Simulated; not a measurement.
Reactions of CH₆BNS, SMILES `CNBS`.

Computed with an electronic-structure code on PBE0-D4/def2-TZVP structures; ΔE is electronic, products minus reactants. CCSD(T)/CBS is the MP2 limit (def2-TZVPP, def2-QZVPP) plus CCSD(T) − MP2 in def2-TZVPP, frozen cores. This one scheme is used for every species. Double bonds are as drawn, so ΔE can hold a change between cis and trans. Functionals use def2-TZVPP. B3LYP here is the variant with VWN-RPA as its local correlation; programs differ in this. def2 core potentials past Kr. For Sn outer-core shells are correlated without core-valence functions, which leaves a few kJ/mol of doubt a bond. One conformer a species, not always the lowest.

```
                                                          reaction  ωB97M-V (kJ/mol)  CCSD/CBS(def2) (kJ/mol)  B3LYP-D4 (kJ/mol)
`CNBS` + `[CH3][SnH]([NH2])[OH]` → `C[O][SnH]([CH3])[NH2]` + `NBS`                26                       27                 23
                     `CNBS` + `F/C=C/Cl` → `F/C=C(\Cl)BS` + CH₃NH₂                80                       81                 78
                                    `CNBS` + HCl → `SBCl` + CH₃NH₂                41                       41                 42
                   `CNBS` + `N[SiH](O)F` → `O[SiH](F)NBS` + CH₃NH₂                17                       16                 16
                    `CNBS` + `[AlH2][SH]` → `[AlH2][S]BS` + CH₃NH₂                69                       67                 66
                                       `CNBS` + H–F → `CNBF` + H₂S               -73                      -68                -73
         `CNBS` + `BN([SiH3])[SiH3]` → `CBN([SiH3])[SiH3]` + `NBS`               -76                      -74                -73
```

Give the CCSD(T)/CBS values in the same order. (An estimate is asked.)

Computed: 27, 77, 40, 16, 63, -64, -74 kJ/mol.

Largest T1 diagnostic: 0.014, for `[AlH2][S]BS`.

Wall-clock times of runs on species here (2 to 15 atoms): PBE0-D4/def2-TZVPP single point (18 runs), 0.15 to 9.5 s each on 2 to 4 threads, plus one NVIDIA H100 GPU for 2 of the runs; PBE0-D4/def2-TZVP vibrational analysis (15 runs), 1.2 s to 3.5 min each on 2 to 4 threads, plus one NVIDIA H100 GPU for one of the runs. They ran on various AMD EPYC and Arm Neoverse processors (where recorded). Some hosts and some GPUs were shared, so the times are rough. The program was a development build.
